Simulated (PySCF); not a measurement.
Ions at one geometry of [No(H2O)]2+

PySCF 2.14.0, RKS PBE0, No Stuttgart RSC 1997 with ECP60, O def2-SVP, H def2-SVP; non-relativistic Hamiltonian with scalar-relativistic core potentials where named; density fitting; no spin-orbit coupling; singlets restricted, open shells unrestricted. The geometry is relaxed for charge +2, singlet, vacuum:

```xyz
4

No    0.0000    0.0000    0.0244
O     0.0000    0.0000    2.3319
H     0.7692    0.0000    2.9352
H    -0.7692    0.0000    2.9352
```

Energies count from the relaxed state; an electron taken off or put on is at rest in vacuum. Charges and spins are Mulliken's.

```json
{"state": "charge +2, singlet, vacuum", "energy (eV)": "0.00", "spin squared": "0.00", "charge on No1 (e)": "1.77", "spin on No1 (e)": "0.00", "dipole about the centre of mass (D)": "3.33"}
{"state": "charge +1, doublet, vacuum", "energy (eV)": "-11.16", "spin squared": "0.75", "charge on No1 (e)": "0.83", "spin on No1 (e)": "0.99", "dipole about the centre of mass (D)": "3.67"}
```

**Question.** What does the state charge +3, doublet, vacuum give?

**Answer.** energy (eV) 23.40, spin squared 0.76, charge on No1 (e) 2.28, spin on No1 (e) 0.44, dipole about the centre of mass (D) 8.32.

With an electron taken off (doublet) the charges change, summed by element, by No +0.51 e, O +0.32 e, H +0.16 e. The vertical ionisation energy is 23.40 eV, against −ε(HOMO) = 20.17 eV of the relaxed state. The level lies 3.2 eV too high, as is usual for semilocal functionals and global hybrids, which keep a self-interaction error.

With an electron put on (doublet) the charges change, summed by element, by No -0.94 e, O +0.03 e, H -0.09 e. The vertical electron affinity is 11.16 eV, against −ε(LUMO) = 13.11 eV of the relaxed state.

Open shells may have lower solutions than those found.

No other spin state of this charge was computed.

Run times: 4 timed runs behind this (inputs of 4 atoms) took 3 to 39 s of wall time each, on 2 threads of Intel Xeon Platinum 8375C (Ice Lake). The hosts were shared with other jobs.
